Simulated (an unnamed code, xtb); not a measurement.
**Relative energy of two isomers of C6H10N2**

We compare a, `CC(C)n1ccnc1`, a singlet, with b, `CCc1c[nH]c(C)n1`, a singlet. Both are isolated molecules in the gas phase, relaxed with PBE-D3(BJ)/def2-SVP; the shapes shown needn't be the lowest conformers.

a (Å):

```yaml
atoms:
  - { symbol: C, position_ang: [0.3452, -1.9354, -1.2121] }
  - { symbol: C, position_ang: [0.6061, -0.7078, -0.3328] }
  - { symbol: C, position_ang: [-0.6649, 0.1030, -0.0581] }
  - { symbol: C, position_ang: [0.7704, -1.8989, 1.9216] }
  - { symbol: C, position_ang: [1.7676, -1.9545, 2.8854] }
  - { symbol: C, position_ang: [2.5282, -0.6996, 1.3241] }
  - { symbol: N, position_ang: [1.2719, -1.0864, 0.9188] }
  - { symbol: N, position_ang: [2.8557, -1.2050, 2.5026] }
  - { symbol: H, position_ang: [1.2813, -2.4985, -1.3936] }
  - { symbol: H, position_ang: [-0.0745, -1.6277, -2.1904] }
  - { symbol: H, position_ang: [-0.3819, -2.6218, -0.7325] }
  - { symbol: H, position_ang: [1.3344, -0.0513, -0.8547] }
  - { symbol: H, position_ang: [-1.1079, 0.4604, -1.0089] }
  - { symbol: H, position_ang: [-1.4273, -0.5138, 0.4597] }
  - { symbol: H, position_ang: [-0.4440, 0.9821, 0.5781] }
  - { symbol: H, position_ang: [-0.2240, -2.3534, 1.8630] }
  - { symbol: H, position_ang: [1.7482, -2.5016, 3.8370] }
  - { symbol: H, position_ang: [3.1522, -0.0423, 0.7024] }
```

b (Å):

```xyz
18

C    -0.8560   -1.2162   -1.7431
C    -0.0323   -0.0937   -1.0983
C     0.8062   -0.5753    0.0496
C     2.1847   -0.5283    0.2046
C     1.2292   -1.5039    1.9683
C     1.0955   -2.1832    3.2920
N     2.4367   -1.1205    1.4309
N     0.2337   -1.1854    1.1509
H    -1.5259   -0.8262   -2.5360
H    -0.1977   -1.9864   -2.1944
H    -1.4771   -1.7169   -0.9741
H    -0.7235    0.6956   -0.7280
H     0.6236    0.3932   -1.8498
H     2.9850   -0.1339   -0.4303
H     3.3553   -1.2474    1.8558
H     0.0217   -2.3603    3.4818
H     1.6187   -3.1628    3.3160
H     1.4994   -1.5672    4.1232
```

Question: Which of the two would you expect CCSD(T)/def2-SVP + ΔMP2/def2-TZVPP electronic energies to favour?

Answer: Structure b; the calculation gives E(b) − E(a) = −7.1 kcal/mol.

How the difference moves with the method:

| level | geometry | E(b) − E(a) (kcal/mol) | departure from the last row (kcal/mol) | job, with rough time for the two |
| --- | --- | --- | --- | --- |
| GFN2-xTB | GFN2-xTB | −0.3 | +6.8 | optimisation |
| HF/STO-3G | GFN2-xTB | −5.7 | +1.4 | single point, 0.59 s |
| r2SCAN-D4/def2-SVP | GFN2-xTB | −8.6 | −1.5 | single point, 5.2 s |
| PBE-D3(BJ)/def2-SVP | PBE-D3(BJ)/def2-SVP | −8.8 | −1.7 | optimisation, 40 s |
| HF/def2-SVP | PBE-D3(BJ)/def2-SVP | −9.4 | −2.3 | part of the CCSD(T) run |
| MP2/def2-SVP | PBE-D3(BJ)/def2-SVP | −7.4 | −0.3 | part of the CCSD(T) run |
| CCSD(T)/def2-SVP | PBE-D3(BJ)/def2-SVP | −7.3 | −0.1 | single point |
| CCSD(T)/def2-SVP + ΔMP2/def2-TZVPP | PBE-D3(BJ)/def2-SVP | −7.1 |  | single point, 2.7 min |

As drawn, b has 1 C–C, 1 N–H in place of 1 C–N, 1 C–H.

GFN2-xTB finds them nearly level. The largest departure from CCSD(T)/def2-SVP + ΔMP2/def2-TZVPP is that of GFN2-xTB, 6.8 kcal/mol. The last row adds to CCSD(T) the change of the MP2 difference between the two basis sets, here +0.1 kcal/mol.

With thermal terms from frequencies at re-optimised GFN2-xTB minima (ideal gas, soft modes damped towards free rotors, one conformer each, 298.15 K, 1 atm): on the last row, ΔE + ΔZPE = −7.5, ΔH = −7.2, ΔG = −8.1 kcal/mol.

The correlated steps freeze 8 core orbitals. Programs: unnamed code, xtb 6.7.1; the last row on 4 threads of Arm Neoverse V1 on a shared host.
